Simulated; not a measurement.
Reaction (formal exchange of groups at a Ga–H bond): `[SH][GaH][Cl]` + `FC(F)(F)Br` → `[F][Ga]([SH])[Cl]` + `FC(F)Br`

Calculated with an electronic-structure code (gas phase, PBE0-D4/def2-TZVP geometries, no zero-point term in ΔE). CBS: MP2 limit from def2 TZ/QZ plus the TZ coupled-cluster correction, frozen cores. Functionals use def2-TZVPP. B3LYP here is the variant with VWN-RPA as its local correlation; programs differ in this. HSE06 is defined as in plane-wave codes. For Br, Ga outer-core shells are correlated without core-valence functions, which leaves a few kJ/mol of doubt a bond. Scalar relativity is left out up to krypton. One conformer a species, not always the lowest.

```tsv
level	ΔE (kJ/mol)	difference from CCSD(T)/CBS
LDA (SPW92)	-91.1	30.6
PBE-D4	-110.5	11.2
BLYP-D4	-120.9	0.8
B97M-V	-106.0	15.7
B3LYP-D4	-119.1	2.6
HSE06-D4	-109.8	11.9
BHLYP-D4	-119.4	2.3
PBE-QIDH	-117.5	4.2
HF/def2-SVP	-111.6	10.1
MP2/def2-SVP	-117.8	3.9
CCSD/def2-SVP	-112.9	8.8
MP2/def2-TZVPP	-129.0	-7.3
SCS-MP2/def2-TZVPP	-129.4	-7.7
HF/def2-QZVPP	-122.7	-1.0
MP2/def2-QZVPP	-129.6	-7.9
SCS-MP2/def2-QZVPP	-130.6	-8.9
CCSD(T)/CBS	-121.7	0
```

Largest T1 diagnostic among the species: 0.013.

At CCSD(T), def2-SVP lies +11.2 kJ/mol from the extrapolated value and def2-TZVPP +0.1 kJ/mol. Leaving LDA and LC-ωPBE aside and taking each functional with its dispersion term where it has one, the values, not all of them listed here, spread over 18.7 kJ/mol, from B2PLYP to B97M-V. LDA lies +20.0 kJ/mol from PBE without D4.

CCSD(T)/CBS has its own doubt, a few kJ/mol and more with outer-core shells, so smaller differences from it don't rank the levels.

Wall-clock times of runs on species here (5 atoms): BLYP-D4/def2-TZVPP single point (4 runs), 0.95 to 3 s each; PBE0-D4/def2-TZVP vibrational analysis (4 runs), 22 s to 2.7 min each. They ran on 2 to 4 threads of Arm Neoverse V1 or Arm Neoverse V2 (where recorded). Some hosts were shared with other jobs. The program was a development build.
